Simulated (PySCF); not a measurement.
Gd(III) with different ligands

Computed with PySCF 2.14.0, BP86, def2-SVP on the ligands, density fitting, scalar-relativistic core potentials, no spin-orbit coupling, vacuum. The metal has lcecp-1-SVP with ECP53. Each complex is relaxed within the symmetry of a template of the same shape. Distances are means of the shortest metal–ligand contacts, charges and spins Mulliken's; removal energies are rigid, with the ligand's formal charge and no counterpoise, so too large; for an anion taken off a cation in vacuum most of it is the attraction of opposite charges, and multiply charged cations can part far more cheaply with an electron moved from ligand to metal. lcecp potentials hold a fixed number of 4f electrons in the core, out of states, spins and gaps. Ligands: NC cyanide bound by N.

Task: Order these by the energy to remove one first-named ligand, lowest first.
A. Gd(NC)3
B. Gd(NO3)3
C. Gd(CH3)3

Result: A (8.83), B (9.15), C (9.30).

Task: What else do they give?

Result: 
| complex | point group | M–first ligand (Å) | charge on M (e) | dipole (D) | removal of one first-named ligand (eV) | strongest infrared band, degenerate modes summed (cm⁻¹) | unstable modes (below −25 cm⁻¹) |
| --- | --- | --- | --- | --- | --- | --- | --- |
| Gd(CH3)3 | C3 | 2.390 | 0.90 | 4.32 | 9.30 | – | 3 (soft) |
| Gd(NO3)3 | D3 | 2.361 | 1.17 | 0.00 | 9.15 | 1662 | 0 |
| Gd(NC)3 | D3h | 2.231 | 1.23 | 0.00 | 8.83 | – | 1 (soft) |

Members with unstable modes aren't minima as they stand: saddle points kept by symmetry or, where the modes are soft, flat surfaces and noise. Moved off a saddle point of the template and relaxed again: Gd(CH3)3, Gd(NO3)3. One start shape was tried for each, so a minimum needn't be the lowest isomer.

Run times: 12 timed runs behind this (inputs of 7 to 13 atoms) took 2 s to 3.2 min of wall time each (median 34 s), on 2 to 4 threads of various Arm Neoverse and Intel Xeon processors. The hosts were shared with other jobs, which can slow a run.
